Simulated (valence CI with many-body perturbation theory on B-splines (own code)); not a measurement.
# Energy levels of Db⁶⁶⁺

Computed by relativistic CI+MBPT: three valence electrons over a frozen Dirac-Fock core [Kr], a basis of 7 s, 7 p, 8 d, 6 f, 4 g, 1 h functions for each j, with the one-electron correlation potential Σ1, the two-electron term Σ2, the three-electron term Σ3, Breit, model QED; selected CI, second order for the rest, scaled by the run's own slope (own B-spline code, finite nucleus).

No measured spectrum was set against this ion. As an estimate, large intervals hold to a few tenths of a per cent, small ones and those within an open d or f shell to about a per cent. The list stops below the first excitations out of the core. Only levels of the ground parity were solved; by the run's estimate the other parity begins above the list, which can be wrong where configurations are misplaced.

Levels 1 to 8 of 8, with energies above the lowest level, (4d3/2^3) J=3/2. "Leading %" is the weight of the configuration and term that name the level; weights of strongly mixed levels are sums over their largest components and can fall short, so below about 35 % the name and the second component can differ from the true leading terms, or belong to a minority configuration. In the jj column 3d3/2^4 stands for four electrons in 3d with j = 3/2. Lifetimes count E1, E2, E3, M1 and M2 decay at the calculated energies, and are blank where another channel may lead or the interval is too uncertain; long ones can be off by a factor of two.

```tsv
No.	Configuration	Term	J	E (cm⁻¹)	Leading %	g	Lifetime	Leading jj
1	4d3	2D	3/2	0	43	0.761		4d3/2^3 (100 %)
2	4d3	4F	5/2	888740	78	1.060	67.9 ns	4d3/2^2 4d5/2 (100 %)
3	4d3	4P	3/2	916080	38	1.146	87.7 ns	4d3/2^2 4d5/2 (100 %)
4	4d3	2H	9/2	941730	50	1.018		4d3/2^2 4d5/2 (100 %)
5	4d3	2G	7/2	945400	51	1.026	41.5 μs	4d3/2^2 4d5/2 (100 %)
6	4d3	4P	1/2	945600	55	1.761	237 ns	4d3/2^2 4d5/2 (100 %)
7	4d3	2D	5/2	1072100	53	1.192	1.13 μs	4d3/2^2 4d5/2 (99 %)
8	4d3	4F	7/2	1821700	74	1.141	41.1 ns	4d3/2 4d5/2^2 (100 %)
```

The ionisation energy to 4d2 3F_2 of the next ion comes out as 4711 eV (NIST: 4710 ± 40 eV (theoretical)). All 8 levels together are meant to be complete up to 1825500 cm⁻¹.

Run time: the calculation behind this needed 37 s (wall time) on one thread of Arm Neoverse V1. The host was shared, so the time is rough.
